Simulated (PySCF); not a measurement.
# Dipole response of Ra²⁺ (radium, charge +2)

[Rn], closed-shell 1S. Computed with PySCF 2.14 in ANO-RCC-VTZP, with scalar relativity by spin-free X2C-1e. Coupled (time-dependent) response in atomic units; α is the mean over directions. The basis has no added diffuse functions, which lowers α and C₆.

```json
{"method": "UHF", "mean α (bohr³)": "12.34", "C₆ (like pair)": "105.4", "S(−4)": "17.95"}
{"method": "PBE", "mean α (bohr³)": "12.70", "C₆ (like pair)": "108.6", "S(−4)": "19.89"}
```

S(−4) is the Cauchy moment in α(ω) = α(0) + S(−4) ω² + …

α(iu) at UHF:

```json
{"u (hartree)": "0", "α(iu) (bohr³)": "12.34"}
{"u (hartree)": "0.0500", "α(iu) (bohr³)": "12.29"}
{"u (hartree)": "0.100", "α(iu) (bohr³)": "12.16"}
{"u (hartree)": "0.200", "α(iu) (bohr³)": "11.67"}
{"u (hartree)": "0.300", "α(iu) (bohr³)": "10.94"}
{"u (hartree)": "0.500", "α(iu) (bohr³)": "9.196"}
{"u (hartree)": "0.750", "α(iu) (bohr³)": "7.147"}
{"u (hartree)": "1.00", "α(iu) (bohr³)": "5.564"}
{"u (hartree)": "1.50", "α(iu) (bohr³)": "3.575"}
{"u (hartree)": "2.00", "α(iu) (bohr³)": "2.489"}
{"u (hartree)": "3.00", "α(iu) (bohr³)": "1.424"}
{"u (hartree)": "5.00", "α(iu) (bohr³)": "0.6551"}
```

A single London oscillator, α(iu) = α/(1 + u²/ω²), gives C₆ = (3/4) ω α². Matching the computed C₆ needs ω = 4 × 105.4 / (3 × 12.34²) = 0.923 hartree.

For an ion, C₆ is the dispersion term alone; charge-induced terms of lower order in 1/R come first.

Spin-orbit coupling, which splits the p, d and f shells strongly at this Z, is absent.
